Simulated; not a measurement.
Ionisation ladder of mendelevium, from Md88+ to Md100+. Each ion is in the ground configuration listed by NIST, and IE = E(next ion) - E(this ion), with E = 0 for the bare nucleus. Method: Dirac Kohn-Sham, PBE, spin-unpolarised, spherical densities, point nucleus; open shells are shared between the two j in proportion to 2j + 1; computed with a radial shooting solver on a logarithmic mesh with Libxc functionals.

species  configuration  IE, Delta-SCF (eV)  -e(HOMO) (eV)   HOMO  <r> HOMO (bohr)  IE, NIST (eV)    kind  error (eV)
Md88+     [Ne] 3s2 3p1             13671.5        12992.8  3p3/2            0.127          14800  theory     -1128.5
Md89+         [Ne] 3s2             15320.2        15224.9  3s1/2            0.119          15200  theory      +120.2
Md90+         [Ne] 3s1             15511.1        15415.4  3s1/2            0.118          15400  theory      +111.1
Md91+             [Ne]               33237          30855  2p3/2           0.0493          31000  theory     +2237.5
Md92+     [He] 2s2 2p5               33758          31352  2p3/2           0.0491          31500  theory     +2257.5
Md93+     [He] 2s2 2p4               34279          31851  2p3/2           0.0488          32000  theory     +2279.4
Md94+     [He] 2s2 2p3               34803          32351  2p3/2           0.0486          32500  theory     +2302.5
Md95+     [He] 2s2 2p2               35326          32852  2p3/2           0.0483          39500  theory     -4173.9
Md96+     [He] 2s2 2p1               35849          33352  2p3/2           0.0481          40100  theory     -4251.3
Md97+         [He] 2s2               41277          41036  2s1/2           0.0469          41000  theory      +276.7
Md98+         [He] 2s1               41748          41515  2s1/2           0.0467          41548  theory      +200.4
Md99+             [He]              163587         162578  1s1/2           0.0117         162066  theory     +1520.6
Md100+             1s1              165467         164579  1s1/2           0.0117         164764  theory      +702.7

Reference values: NIST Atomic Spectra Database (exp. = measured, semi-emp. = semi-empirical, theory = theoretical value adopted there). The ionisation energy per charge of the ion left behind rises most, in proportion, at Md99+ ([He]), from 421.70 to 1635.9 eV. Spin polarisation and multiplet splitting are left out, so open shells lie too high by an amount that depends on their filling. Sharing an open shell by 2j + 1 raises it above the true ground level by a part of the spin-orbit splitting, which enters the differences from NIST. Nuclear size, the Breit interaction and QED, all absent here, shift the 1s and 2s values of heavy ions.

Beside tabulated values, note that spin-unpolarised runs miss the spin-polarisation part of the exchange energy of open shells.

Timing: 13 timed runs behind this took 0.01 to 0.06 s of wall time each (median 0.03 s), on one thread (processor not recorded).
